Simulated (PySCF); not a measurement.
**Atomic charges by several schemes**

C₂H₁₁B₃N₄.
Cartesian coordinates in Å at the PBE0-D3(BJ)/def2-SVP level; atoms count from 1:
```xyz
20
C2H11B3N4 angstrom
C     -2.034   -0.989   -1.134
N     -1.319    0.059   -0.457
C     -2.158    1.163   -0.080
B      0.080   -0.001   -0.177
N      0.813    1.128    0.349
B      2.207    1.093    0.620
N      2.910   -0.126    0.382
B      2.251   -1.284   -0.130
N      0.859   -1.196   -0.401
H     -2.663   -0.578   -1.946
H     -1.347   -1.705   -1.605
H     -2.706   -1.553   -0.457
H     -3.055    0.813    0.465
H     -2.515    1.742   -0.954
H     -1.634    1.854    0.593
H      0.340    2.011    0.479
H      2.782    2.075    1.036
H      3.902   -0.168    0.574
H      2.857   -2.315   -0.324
H      0.400   -2.036   -0.723
```

Density: PBE0/pcSseg-1 (PySCF); schemes: Mulliken, IAO, Hirshfeld and ESP-fitted. Geometry: PBE0-D3(BJ)/def2-SVP; no solvent, vibrations or thermal averaging.

Do the Mulliken, IAO, Hirshfeld and ESP-fitted schemes agree on where the charge is highest?

All schemes agree: Mulliken B4 (+0.635); IAO B4 (+0.334); Hirshfeld B4 (+0.199); ESP-fitted B4 (+0.567).

For which atoms does the sign change between the 4 schemes (beyond +0.03 e in one, beyond −0.03 e in another)?

For none.

At which atom do the 4 schemes differ most?

At N2: from -0.664 (Mulliken) to -0.105 e (ESP-fitted), 0.559 e apart.

Tabulate the Mulliken, IAO, Hirshfeld and ESP-fitted charges.

In e:

```
atom             environment  Mulliken     IAO  Hirshfeld  ESP-fitted
  C1         N-methyl carbon    -0.097  -0.285     -0.061      -0.396
  N2    boron-bound nitrogen    -0.664  -0.269     -0.130      -0.105
  C3         N-methyl carbon    -0.096  -0.284     -0.061      -0.381
  B4  three-coordinate boron    +0.635  +0.334     +0.199      +0.567
  N5    boron-bound nitrogen    -0.570  -0.470     -0.237      -0.709
  B6  three-coordinate boron    +0.319  +0.175     +0.149      +0.439
  N7    boron-bound nitrogen    -0.545  -0.465     -0.233      -0.615
  B8  three-coordinate boron    +0.319  +0.175     +0.149      +0.435
  N9    boron-bound nitrogen    -0.570  -0.470     -0.237      -0.697
 H10         methyl hydrogen    +0.108  +0.131     +0.039      +0.144
 H11         methyl hydrogen    +0.107  +0.135     +0.047      +0.126
 H12         methyl hydrogen    +0.110  +0.124     +0.035      +0.127
 H13         methyl hydrogen    +0.108  +0.131     +0.039      +0.139
 H14         methyl hydrogen    +0.110  +0.124     +0.035      +0.122
 H15         methyl hydrogen    +0.106  +0.135     +0.047      +0.125
 H16            N–H hydrogen    +0.210  +0.265     +0.118      +0.330
 H17            B–H hydrogen    -0.005  -0.012     -0.074      -0.141
 H18            N–H hydrogen    +0.212  +0.275     +0.130      +0.306
 H19            B–H hydrogen    -0.005  -0.012     -0.074      -0.141
 H20            N–H hydrogen    +0.210  +0.265     +0.118      +0.326
```

Mean size of the charges over all atoms: ESP-fitted 0.319 e, Mulliken 0.255 e, IAO 0.227 e, Hirshfeld 0.111 e. Each set sums to the total charge, 0, to within 0.001 e. The Hirshfeld scheme weights the molecular density at each point by an atom's share of the summed free-atom densities.

How many electrons does the Mulliken scheme count on B8?

Z − q = 5 − (+0.319) = 4.681.

Sum the charges by element.

| element | atoms | Mulliken | IAO | Hirshfeld | ESP-fitted |
| --- | --- | --- | --- | --- | --- |
| C | 2 | -0.193 | -0.569 | -0.122 | -0.778 |
| N | 4 | -2.349 | -1.675 | -0.836 | -2.126 |
| B | 3 | +1.272 | +0.684 | +0.498 | +1.441 |
| H | 11 | +1.270 | +1.560 | +0.461 | +1.463 |

These values come from a run that also computed NMR shieldings. The run took 27 s wall on AMD EPYC 9B14, one thread, shared host with 30 logical CPUs at a one-minute load of 9.9, and the process peaked at 0.94 GiB of memory.
